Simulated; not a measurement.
Mt, configuration [Hg] 5f14 6p5.75 6d7.25 7s2 (fractional occupations, a model configuration). All-electron calculation, scalar-relativistic Kohn-Sham, B86b exchange with PBE correlation, spin-polarised, spherical densities, point nucleus; open shells are filled with parallel spins first (spin-orbit coupling, left out, can overturn this in heavy ions). Program: a radial shooting solver on a logarithmic mesh with Libxc functionals.

Normalised radial functions P(r) = r R(r), r in bohr:

r	5f up	7s down
0.002579	0.0000	0.0599
0.003524	0.0000	0.0603
0.004853	0.0000	0.0549
0.00663	0.0001	0.0413
0.009057	0.0003	0.0173
0.01237	0.0010	-0.0168
0.0169	0.0030	-0.0551
0.02309	0.0085	-0.0829
0.03155	0.0230	-0.0778
0.04345	0.0596	-0.0202
0.05936	0.1378	0.0697
0.08109	0.2821	0.1197
0.1108	0.4907	0.0463
0.1513	0.6799	-0.1123
0.2068	0.6581	-0.1465
0.2825	0.2407	0.0591
0.389	-0.5139	0.2256
0.5314	-1.1315	0.0141
0.726	-1.2321	-0.3083
0.9918	-0.8875	-0.2310
1.355	-0.4516	0.2284
1.851	-0.1619	0.6229
2.529	-0.0391	0.6823
3.483	-0.0055	0.4743
4.758	-0.0004	0.2256
6.5	0.0000	0.0703
8.88	0.0000	0.0128

5f up: eigenvalue -50.600 eV, 1 radial node at r = 0.316 bohr, <r> = 0.776 bohr, 90 % of the charge inside 1.18 bohr. 7s down: eigenvalue -7.634 eV, 6 radial nodes at r = 0.0107, 0.0468, 0.122, 0.263, 0.538, 1.18 bohr, <r> = 2.71 bohr, 90 % of the charge inside 4.02 bohr.

The calculation behind this needed 0.55 s (wall time) on one thread (processor not recorded).
